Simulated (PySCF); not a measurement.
A GIAO shielding run with PySCF 2.14.0 with density-fitted response routines (density fitting, non-relativistic, gas phase) on `COC(F)(F)[SiH2]C[SiH2]C`, C4H12F2OSi2:

```
$ OMP_NUM_THREADS=1 python probes_run.py task.json out

{"job": {"kind": "nmr", "xc": "PBE0", "basis": "pcSseg-1"}, "charge": 0, "multiplicity": 1}
C     -2.693415     1.722785    -0.544208
O     -1.974169     0.496359    -0.399219
C     -1.345425     0.035373    -1.493882
F     -0.460579     0.975149    -1.988592
F     -2.227035    -0.120066    -2.543512
Si    -0.449775    -1.621807    -1.057685
C      0.517713    -1.300361     0.529453
Si     1.792076     0.130898     0.466551
C      2.831717     0.034371     2.055184
H     -3.492053     1.612997    -1.280883
H     -3.113615     1.937290     0.434649
H     -2.019234     2.526028    -0.848706
H     -1.526465    -2.605879    -0.915946
H      0.386216    -1.922857    -2.220720
H     -0.191375    -1.089299     1.331135
H      1.029740    -2.220195     0.811095
H      2.666430    -0.046408    -0.699567
H      1.109859     1.425832     0.415137
H      3.350504    -0.916770     2.134369
H      2.216749     0.146307     2.943797
H      3.583216     0.817195     2.078373
```

Hardware: 1 thread of an Arm Neoverse V2, shared host. The job also computes population analyses, field gradients.

Q: How large is the calculation?

A: 90 electrons, 227 basis functions and 1225 auxiliary functions.

Q: How long does it take, and how much memory does it need?

A: 65 s of wall time, with 14 SCF cycles and 4 response iterations; peak memory 1 GiB. Times on a shared host scatter by some tens of per cent.
